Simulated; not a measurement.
Input (CCSD(T,full)/cc-pwCVTZ):
A basis named .json is the Basis Set Exchange file of that set.

Input:
```yaml
crystal:
  periodic: [false, false, false]
  atoms:
    - {symbol: B, position_ang: [-1.25234979, -0.14763825, -0.37817777]}
    - {symbol: H, position_ang: [-1.98649362, -0.58966305, 0.49743172]}
    - {symbol: H, position_ang: [-1.47951437, 1.04092505, -0.60263653]}
    - {symbol: H, position_ang: [-1.38937100, -0.83116167, -1.38568259]}
    - {symbol: O, position_ang: [1.18648074, 0.40034332, 0.32488316]}
    - {symbol: C, position_ang: [0.27088034, -0.34744261, 0.13045182]}
basis:
  gaussian:
    orbitals: cc-pwCVTZ.json
total_charge: -1
magnetization: {spin_polarized: true, initial_magnetization: 1}
correlation: {method: ccsd_t, frozen_orbitals: {B: 0, C: 0, H: 0, O: 0}}
```

Output:

```
Functional definition: HF
integrals: 0.84 GiB planned
1003 factors; integrals over basis functions are off by at most 9.7e-4 eV
mean field: 0.47 GiB planned
mean field evaluation 1: about -3784.8421 eV, gradient 1.8e1 eV
mean field evaluation 2: about -3784.8474 eV, gradient 1.8e1 eV
mean field evaluation 4: about -3787.1294 eV, gradient 2.2e0 eV
mean field evaluation 8: about -3787.2035 eV, gradient 2.4e-1 eV
mean field evaluation 16: about -3786.8228 eV, gradient 7.6e0 eV
mean field evaluation 32: about -3785.6104 eV, gradient 5.5e-1 eV
mean field evaluation 64: about -3785.6227 eV, gradient 6.5e-3 eV
mean field -3787.20613860 eV, -139.1772585332 hartree, gradient 1.9e-6 eV, S^2 0.761478; 3 other end points of the search recorded, 0 dependent functions left out
determinant -3787.20613860 eV, -139.1772585332 hartree, with singles and doubles -3805.72158600 eV, -139.8576886746 hartree
determinant -3785.62266015 eV, -139.1190667733 hartree, with singles and doubles -3804.23409858 eV, -139.8030245202 hartree
reference -3787.20613860 eV, -139.1772585332 hartree; 12, 11 occupied and 159, 160 virtual orbitals, 1003 factors
second order -17.74432659 eV of doubles, -0.00000000 eV of singles
coupled cluster: 1.54 GiB planned
cycle   1  -18.42962077 eV  change    -4.0e0 eV  update   2.5e-2
cycle   2  -18.49424109 eV  change   -6.5e-2 eV  update   6.0e-3
cycle   3  -18.49049569 eV  change    3.7e-3 eV  update   3.0e-3
cycle   4  -18.49308637 eV  change   -2.6e-3 eV  update   1.3e-3
cycle   5  -18.49330228 eV  change   -2.2e-4 eV  update   6.8e-4
cycle   6  -18.49331312 eV  change   -1.1e-5 eV  update   2.7e-4
cycle   7  -18.49348612 eV  change   -1.7e-4 eV  update   1.1e-4
cycle   8  -18.49346184 eV  change    2.4e-5 eV  update   3.6e-5
cycle   9  -18.49343291 eV  change    2.9e-5 eV  update   1.5e-5
cycle  10  -18.49342744 eV  change    5.5e-6 eV  update   5.9e-6
perturbative correction -0.67437427 eV, -0.0247827974 hartree
Total energy: -3806.37394032 eV, -139.8816622538 hartree
```
